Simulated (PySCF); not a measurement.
Isomers of C6H7O3P, mass 158.013 u with the commonest isotopes. Method: PBE0-D3(BJ)/def2-SVP geometry optimisation, gas phase in PySCF. One conformer each, none proved a minimum here; rigid rotors.

Task: Order these by rotational constant A, largest first.
A. `[CH3:1][O:2][C:3](=[O:4])[c:5]1[o:6][cH:7][c:8]([CH3:9])[p:10]1` with C1–O2–C3–O4 0°, O2–C3–C5–O6 179°
B. `[CH3:1][O:2][C:3](=[O:4])[c:5]1[p:6][cH:7][o:8][c:9]1[CH3:10]` with C1–O2–C3–O4 0°, O2–C3–C5–P6 1°
C. `[CH3:1][O:2][C:3](=[O:4])[c:5]1[o:6][cH:7][p:8][c:9]1[CH3:10]` with C1–O2–C3–O4 0°, O2–C3–C5–O6 0°

Result: A (3104 MHz), C (2394 MHz), B (1949 MHz).

Task: Order these by radius of gyration √(Σ m r²/M), largest first.
A. `[CH3:1][O:2][C:3](=[O:4])[c:5]1[o:6][cH:7][p:8][c:9]1[CH3:10]` with C1–O2–C3–O4 0°, O2–C3–C5–O6 0°
B. `[CH3:1][O:2][C:3](=[O:4])[c:5]1[o:6][cH:7][c:8]([CH3:9])[p:10]1` with C1–O2–C3–O4 0°, O2–C3–C5–O6 179°
C. `[CH3:1][O:2][C:3](=[O:4])[c:5]1[p:6][cH:7][o:8][c:9]1[CH3:10]` with C1–O2–C3–O4 0°, O2–C3–C5–P6 1°

Result: B (2.389 Å), A (2.316 Å), C (2.256 Å).

Task: Order these by rotational constant B, largest first.
A. `[CH3:1][O:2][C:3](=[O:4])[c:5]1[o:6][cH:7][p:8][c:9]1[CH3:10]` with C1–O2–C3–O4 0°, O2–C3–C5–O6 0°
B. `[CH3:1][O:2][C:3](=[O:4])[c:5]1[p:6][cH:7][o:8][c:9]1[CH3:10]` with C1–O2–C3–O4 0°, O2–C3–C5–P6 1°
C. `[CH3:1][O:2][C:3](=[O:4])[c:5]1[o:6][cH:7][c:8]([CH3:9])[p:10]1` with C1–O2–C3–O4 0°, O2–C3–C5–O6 179°

Result: B (922.2 MHz), A (790.0 MHz), C (681.0 MHz).

```tsv
SMILES	point group	Ia (u·Å²)	Ib (u·Å²)	Ic (u·Å²)	κ	μa (D)	μb (D)	μc (D)
COC(=O)c1pcoc1C	near Cs	259.35	548.02	801.02	-0.56	0.38	0.09	0.02
COC(=O)c1ocpc1C	Cs	211.08	639.74	844.50	-0.79	0.85	1.18	0.01
COC(=O)c1occ(C)p1	near Cs	162.83	742.13	898.53	-0.91	1.70	1.12	0.03
```

Time and hardware: 3 timed runs behind this (PBE0-D3(BJ)/def2-SVP geometry optimisation; inputs of 17 atoms) needed 1.9 to 3.2 min of wall time each, on one thread of Arm Neoverse V2. The hosts were shared with other jobs, which can slow a run.
